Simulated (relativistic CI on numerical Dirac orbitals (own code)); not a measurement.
Radial Dirac CI calculation of Pr²⁺.

Command:

```sh
python run_levels.py task.json out
```

Input:

```
atom Pr  Z=59  charge=2  electrons=57
nucleus A=141  rms_radius_fm=4.8919
hamiltonian dirac-coulomb  breit=on  qed=off  c_scale=1
orbitals kli  potential=per-configuration
slater_scale 1
correlation none
mixing on
grid step=0.0125 r_max=86.5
scf mixing=0.4 start=green max_iterations=150 tolerance=2e-08 node_fill=0.05
configurations
  [Xe] 4f3
  [Xe] 4f2 5d
  [Xe] 4f2 6s
end
```

Output:

```
SCF 1: [Xe] 4f3
 iter      energy (Ha)   residual   last orbital (Ha)
    1     -9224.385450   1.71e+00     -2.05527
    2     -9236.327971   6.27e-01     -1.51829
    3     -9237.413887   2.16e-01     -1.44464
    4     -9237.583412   6.26e-02     -1.47350
    5     -9237.591286   2.00e-02     -1.46910
    6     -9237.589796   2.24e-03     -1.47169
    7     -9237.589566   1.39e-03     -1.47445
    8     -9237.589296   7.03e-05     -1.47502
    9     -9237.589286   3.45e-06     -1.47503
   10     -9237.589287   1.32e-06     -1.47503
   11     -9237.589287   3.15e-08     -1.47503
   12     -9237.589287   2.36e-08     -1.47503
   13     -9237.589287   1.48e-10     -1.47503
SCF 2: [Xe] 4f2 5d
 iter      energy (Ha)   residual   last orbital (Ha)
    1     -9226.054990   1.66e+00     -1.01835
    2     -9236.284771   6.45e-01     -0.73690
    3     -9237.478918   1.96e-01     -0.67753
    4     -9237.609578   7.19e-02     -0.69522
    5     -9237.612804   3.11e-02     -0.68790
    6     -9237.611682   1.42e-03     -0.68115
    7     -9237.611304   2.38e-03     -0.68097
    8     -9237.611537   1.26e-04     -0.68163
    9     -9237.611536   7.38e-05     -0.68161
   10     -9237.611530   3.78e-07     -0.68159
   11     -9237.611530   2.32e-08     -0.68159
   12     -9237.611530   2.06e-08     -0.68159
   13     -9237.611530   2.10e-10     -0.68159
SCF 3: [Xe] 4f2 6s
 iter      energy (Ha)   residual   last orbital (Ha)
    1     -9226.367576   1.65e+00     -0.78694
    2     -9236.226912   6.49e-01     -0.67462
    3     -9237.440649   1.92e-01     -0.63997
    4     -9237.565305   6.94e-02     -0.63954
    5     -9237.567511   4.07e-02     -0.63739
    6     -9237.565442   7.02e-03     -0.63227
    7     -9237.566027   1.15e-03     -0.63279
    8     -9237.566197   5.81e-04     -0.63292
    9     -9237.566152   2.53e-05     -0.63284
   10     -9237.566151   4.35e-06     -0.63284
   11     -9237.566150   1.15e-07     -0.63284
   12     -9237.566150   1.28e-07     -0.63284
   13     -9237.566150   4.27e-10     -0.63284
orbital energies (Ha): 4p3/2 -8.3921  4d3/2 -4.8506  4d5/2 -4.7200  5s -2.1491  5p1/2 -1.5769  5p3/2 -1.4750  4f5/2 -0.7677  4f7/2 -0.7550
configuration averages (Ha): Dirac-Coulomb, Breit, QED
  4f3                          -9237.589287    7.833864    0.000000
  4f2 5d                       -9237.611530    7.837069    0.000000
  4f2 6s                       -9237.566150    7.837534    0.000000
levels: no., configuration, term, J, E (cm-1), weight
   1 4f3                    4I*  9/2              0.0  0.98
   2 4f3                    4I*  11/2          1330.9  0.99
   3 4f2 5d                 4K   11/2          2338.5  0.81
   4 4f2 5d                 2H   9/2           2708.4  0.67
   5 4f3                    4I*  13/2          2789.3  1.00
   6 4f2 5d                 4I   9/2           3928.5  0.67
   7 4f2 5d                 4K   13/2          4281.2  0.95
   8 4f2 5d                 2H   11/2          4284.9  0.69
   9 4f3                    4I*  15/2          4345.1  0.99
  10 4f2 5d                 4I   11/2          4915.3  0.93
  11 4f2 5d                 4G   5/2           4957.8  0.92
  12 4f2 5d                 4G   7/2           6004.4  0.95
  13 4f2 5d                 4K   15/2          6227.8  1.00
  14 4f2 5d                 4I   13/2          6531.0  0.98
lowest total energy -9229.868244 Ha
end: converged
```

Against the reference input this run has: QED terms off. The reference run ends at -9224.638552 Ha with Breit and QED terms.

With so few configurations and no correlation, terms lie too far apart (by 10 to 50 % or more near neutrality), their order can be wrong, and levels of other configurations are missing. Terms and fine structure of an open d or f shell near neutrality can be off by tens of per cent either way. Levels that differ in their count of f electrons can be misplaced by tens of thousands of cm⁻¹.
